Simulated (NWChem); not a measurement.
Molecule: AlNH6O2; SMILES of its parts N.[OH][AlH][OH]

```xyz
10

Al     0.2989     0.0051    -0.4552
H      0.3617     0.0086    -2.0556
O      0.6170     1.5042     0.3653
H      1.4164     2.0191     0.2559
O      0.6543    -1.4875     0.3623
H      1.4799    -1.9644     0.2796
N     -1.6368    -0.0248     0.1188
H     -1.7420    -0.8595     0.6986
H     -2.3450    -0.0349    -0.6136
H     -1.7688     0.8043     0.7011
```
Atoms are numbered in this order, from 1.

Program: NWChem. Structure relaxed at the PBE0/def2-SVP level. Ions are spin-unrestricted doublets at the neutral geometry; other ion states weren't tried. Functional: LC-ωPBE (HJS hole) with def2-SVP; rows give the range parameter ω in 1/bohr.

```csv
range parameter (1/bohr),"vertical ionisation energy, ΔSCF (eV)",−ε(HOMO) (eV),ΔSCF minus −ε(HOMO) (eV)
0.05,8.92,6.32,2.60
0.10,(withheld),(withheld),(withheld)
0.25,9.46,8.78,0.68
0.35,9.83,9.60,0.23
0.60,10.38,10.80,-0.42
```

Q: What belongs in the gaps?

A: 
- 0.10, vertical ionisation energy, ΔSCF (eV): 8.98
- 0.10, −ε(HOMO) (eV): 7.05
- 0.10, ΔSCF minus −ε(HOMO) (eV): 1.93
